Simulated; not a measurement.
The first iterations of a band of ClF$_{4}$H$_{3}$OW (10 atoms, charge 0, multiplicity 1).

These are results of RKS BLYP-D4/def2-SVP, not measurements.

```json
{"movable images": "5", "climbing image": "yes", "spring": "5.0 eV/Å²", "optimiser": "quadratic models (default)", "start path": "through a guess of the saddle point", "force threshold": "0.03 eV/Å", "iteration limit": "60", "end points": "relaxed"}
```

Image 0:

```xyz
10
Properties=species:S:1:pos:R:3
W -0.080 0.205 0.093
Cl -1.019 0.186 2.268
F 1.470 0.452 -1.007
F -0.265 2.043 -0.281
F -1.887 0.144 -0.432
F 0.871 -1.298 0.783
H -0.228 -0.979 -1.114
O 1.623 1.170 1.425
H 2.455 1.120 0.905
H 1.775 0.655 2.246
```

Image 6:

```xyz
10
Properties=species:S:1:pos:R:3
W 0.251 0.164 -0.228
Cl -0.497 0.642 3.620
F 1.901 0.309 -1.221
F -0.376 1.822 -0.826
F -1.511 -0.136 0.328
F 0.539 -1.639 0.173
H -0.040 -0.361 -1.837
O 1.463 0.880 1.077
H 2.400 1.083 0.851
H 0.585 0.932 2.950
```

| iteration | highest image above the first end (eV) | largest band force component (eV/Å) |
| --- | --- | --- |
| 1 | 8.337 | 11.811 |
| 2 | 3.828 | 7.334 |
| 3 | 1.516 | 3.312 |
| 4 | 0.926 | 2.602 |
| 5 | 0.811 | 0.738 |
| 6 | 0.803 | 0.748 |
| 7 | 0.810 | 1.352 |
| 8 | 0.782 | 0.952 |
| 9 | 0.711 | 0.506 |
| 10 | 0.666 | 0.431 |

Does the band converge within its limit, and where does its top end?

It converged. It ended after 30 iterations with the highest image 0.654 eV above the first end. The profile has 2 maxima (images 2, 4) with wells between them (image 3): this band takes more than one step, which may be the mechanism or a detour left from its start path. A vibrational analysis at the climbing image gives one clearly imaginary mode, 529i cm⁻¹: a first-order saddle point. The orbitals stay closed-shell, which can raise the energy where a bond breaks towards radicals; this wasn't checked here.

Run time: 5.7 min on 4 threads of Arm Neoverse V1 (shared host), peak memory 0.21 GiB.
